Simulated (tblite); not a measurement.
Species: C₆H₉AlF₂O.
Atom-mapped SMILES: `[F:1][Al:2]([F:3])[O:4][C@@H:5]1[C@@H:6]2[CH2:7][CH2:8][CH2:9][C@H:10]12` (hydrogens: H11 on C5; H12 on C6; H13, H14 on C7; H15, H16 on C8; H17, H18 on C9; H19 on C10)

Computed with GFN2-xTB (tblite), gas phase: L-BFGS steps from a force-field or distance-geometry start until the largest atomic force falls under 0.01 eV/Å.

Step 12: E = -876.9750 eV
```
atom  x, y, z in Å  |  force x, y, z in eV/Å
F1      3.9144    0.2292    0.5861   -0.059  -0.065   0.004
Al2     2.9355   -1.0970    0.6464   -0.126  -0.048   0.065
F3      3.6838   -2.5537    0.6434   -0.002  -0.056   0.161
O4      1.2749   -0.9346    0.4885    0.075   0.304  -0.472
C5      0.9226   -0.0119   -0.5385   -0.061  -0.023  -0.063
C6      0.0104    1.1642   -0.3442    0.202  -0.028   0.217
C7     -0.8681    1.1140    0.8954   -0.067  -0.070  -0.063
C8     -1.6795   -0.1940    0.7790    0.150   0.071  -0.078
C9     -1.6866   -0.5420   -0.7134    0.181   0.048  -0.175
C10    -0.4018    0.0417   -1.2606    0.249  -0.246   0.110
H11     1.7489    0.1796   -1.2334   -0.085  -0.004   0.217
H12     0.3327    2.1428   -0.6684    0.020  -0.014  -0.084
H13    -0.2638    1.1296    1.8085   -0.081  -0.006  -0.129
H14    -1.5280    1.9844    0.9087    0.020  -0.040  -0.027
H15    -1.1675   -0.9890    1.3205   -0.018   0.023   0.016
H16    -2.6843   -0.0762    1.1902    0.096  -0.069  -0.083
H17    -1.8033   -1.6038   -0.9200    0.103  -0.096   0.166
H18    -2.4744   -0.0215   -1.2570   -0.292   0.045   0.144
H19    -0.2760    0.0477   -2.3386   -0.304   0.273   0.074
```

Step 13: E = -877.0038 eV
```
atom  x, y, z in Å  |  force x, y, z in eV/Å
F1      3.9001    0.2132    0.5938   -0.003  -0.032   0.033
Al2     2.9360   -1.1214    0.6622   -0.198  -0.046  -0.056
F3      3.6978   -2.5723    0.6855   -0.049  -0.023   0.186
O4      1.2813   -0.9514    0.4456    0.025   0.260  -0.394
C5      0.9123   -0.0113   -0.5566    0.026   0.149  -0.129
C6      0.0056    1.1712   -0.3432    0.293  -0.039   0.171
C7     -0.8719    1.1195    0.8970    0.016   0.018  -0.046
C8     -1.6731   -0.1873    0.7824    0.084  -0.058  -0.160
C9     -1.6796   -0.5392   -0.7123    0.019  -0.019  -0.202
C10    -0.4113    0.0634   -1.2776    0.214  -0.326   0.156
H11     1.7359    0.1971   -1.2477   -0.065  -0.005   0.193
H12     0.3375    2.1536   -0.6528    0.015  -0.080  -0.083
H13    -0.2679    1.1374    1.8125   -0.094   0.014  -0.179
H14    -1.5345    1.9880    0.9087    0.025  -0.036  -0.021
H15    -1.1448   -0.9817    1.3110   -0.091   0.049   0.065
H16    -2.6816   -0.0777    1.1963    0.220  -0.114  -0.112
H17    -1.7623   -1.6108   -0.8978    0.056   0.004   0.113
H18    -2.4930   -0.0474   -1.2515   -0.182  -0.028   0.175
H19    -0.2962    0.0663   -2.3628   -0.310   0.313   0.291
```

Step 14: E = -877.0327 eV
```
atom  x, y, z in Å  |  force x, y, z in eV/Å
F1      3.8852    0.1961    0.6018    0.049  -0.001   0.062
Al2     2.9333   -1.1455    0.6761   -0.212  -0.037  -0.165
F3      3.7094   -2.5894    0.7297   -0.104   0.006   0.204
O4      1.2897   -0.9627    0.3973   -0.027   0.099  -0.194
C5      0.9035   -0.0085   -0.5749    0.130   0.259  -0.150
C6      0.0058    1.1771   -0.3393    0.256  -0.038   0.048
C7     -0.8752    1.1246    0.8969    0.097   0.086  -0.037
C8     -1.6650   -0.1820    0.7821    0.008  -0.160  -0.190
C9     -1.6725   -0.5374   -0.7147   -0.136  -0.098  -0.112
C10    -0.4171    0.0790   -1.2908    0.070  -0.250   0.139
H11     1.7232    0.2139   -1.2578    0.032   0.043   0.062
H12     0.3424    2.1623   -0.6401    0.016  -0.132  -0.081
H13    -0.2736    1.1450    1.8133   -0.077   0.027  -0.157
H14    -1.5403    1.9909    0.9080    0.020  -0.022  -0.033
H15    -1.1248   -0.9738    1.3032   -0.125   0.049   0.097
H16    -2.6751   -0.0813    1.1995    0.280  -0.139  -0.129
H17    -1.7220   -1.6178   -0.8738   -0.007   0.096   0.027
H18    -2.5145   -0.0721   -1.2423   -0.008  -0.110   0.180
H19    -0.3222    0.0909   -2.3816   -0.261   0.321   0.428
```

Q: Estimate the geometry and energy of step 15. (The exact step hangs on the optimiser's Hessian estimate; all steps are aligned on step 14, rigid shifts and turns removed.)

A: E = -877.0591 eV, largest force 0.543 eV/Å
```
atom  x, y, z in Å  |  force x, y, z in eV/Å
F1      3.8731    0.1807    0.6098    0.078   0.015   0.078
Al2     2.9268   -1.1647    0.6824   -0.134  -0.025  -0.210
F3      3.7156   -2.6010    0.7692   -0.155   0.026   0.206
O4      1.2975   -0.9687    0.3536   -0.086  -0.097   0.033
C5      0.8991   -0.0026   -0.5900    0.188   0.247  -0.132
C6      0.0105    1.1808   -0.3344    0.110  -0.019  -0.083
C7     -0.8767    1.1289    0.8948    0.124   0.090  -0.034
C8     -1.6570   -0.1799    0.7775   -0.025  -0.174  -0.125
C9     -1.6681   -0.5381   -0.7187   -0.186  -0.137   0.047
C10    -0.4198    0.0866   -1.2967   -0.097  -0.058   0.080
H11     1.7141    0.2279   -1.2646    0.166   0.122  -0.118
H12     0.3469    2.1671   -0.6324    0.024  -0.141  -0.087
H13    -0.2793    1.1517    1.8109   -0.035   0.027  -0.072
H14    -1.5442    1.9927    0.9068    0.011  -0.010  -0.062
H15    -1.1118   -0.9666    1.2993   -0.102   0.016   0.104
H16    -2.6644   -0.0870    1.1997    0.229  -0.131  -0.120
H17    -1.6909   -1.6226   -0.8545   -0.069   0.108  -0.063
H18    -2.5328   -0.0929   -1.2320    0.138  -0.157   0.143
H19    -0.3483    0.1170   -2.3883   -0.179   0.299   0.416
```

The energy changes by -0.0263 eV. The first-order estimate −F·Δx gives -0.0366 eV and the mean of the old and new forces, exact on a quadratic surface, -0.0263 eV. The step makes an angle of 70° with the force vector and moves no atom by more than 0.045 Å.

What follows is the cost of the whole relaxation. The run took 4.8 s wall on one thread, Intel Xeon at 2.50 GHz (x86_64), no GPU, shared host with 64 logical CPUs at a one-minute load of 64.
